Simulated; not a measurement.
**Which method gave which barrier?**

Saddle point of C2H9FSi, singlet (C₂H₈Si (C[SiH2]C) + HF → C₂H₇FSi (C[SiH](C)F) + H₂; bonds formed: Si1–F7, H2–H6; bonds broken: Si1–H2, H6–F7), PBE0-D4/def2-TZVP structure:

```
13
angstrom
Si 0.1682 0.2767 0.4140
H 1.6248 -0.5672 0.0418
C -0.5593 -1.4364 0.6940
C -0.5433 0.9699 -1.1553
H -0.1502 0.9877 1.6752
H 1.9617 0.3308 0.1247
F 1.7524 1.4884 0.3632
H -0.4481 -2.0842 -0.1789
H -1.6267 -1.3369 0.9170
H -0.0910 -1.9326 1.5477
H -0.2974 2.0249 -1.2743
H -0.1608 0.4263 -2.0226
H -1.6302 0.8526 -1.1469
```

Computed with an electronic-structure code (basis: def2-TZVPP, with def2-QZVPP for the basis limit); correlated methods freeze the cores. Extrapolation: Hartree–Fock as exp(−7.88 √X), correlation as X^−2.97. Four methods, as single points on the PBE0-D4 structures, gave these electronic barriers from the start structure: 0.953, 1.293, 1.572, 2.131 eV.

Question: The methods were, in alphabetical order, CCSD(T), HF, r2SCAN-D4, SPW92. Which gave which? (A judgement: the text doesn't fix the answer.)

Answer: By the calculation: SPW92 0.953; r2SCAN-D4 1.293; CCSD(T) 1.572; HF 2.131 eV. For comparison, CCSD(T) at an estimated basis limit (MP2 extrapolated from triple and quadruple zeta, plus CCSD(T) − MP2 in triple zeta) gives 1.535 eV.

No T1 diagnostic of these runs exceeds 0.012.

For scale, one of the runs: CCSD(T)/def2-TZVPP, 261 basis functions, launched by `dft run in.yaml --threads 4 --pin off --events-out ev --progress --plain --max-ram 9574MiB`. Hardware: 4 CPU threads of an Arm Neoverse N1, shared host. Wall time 4 min; peak host memory 6.3 GiB.
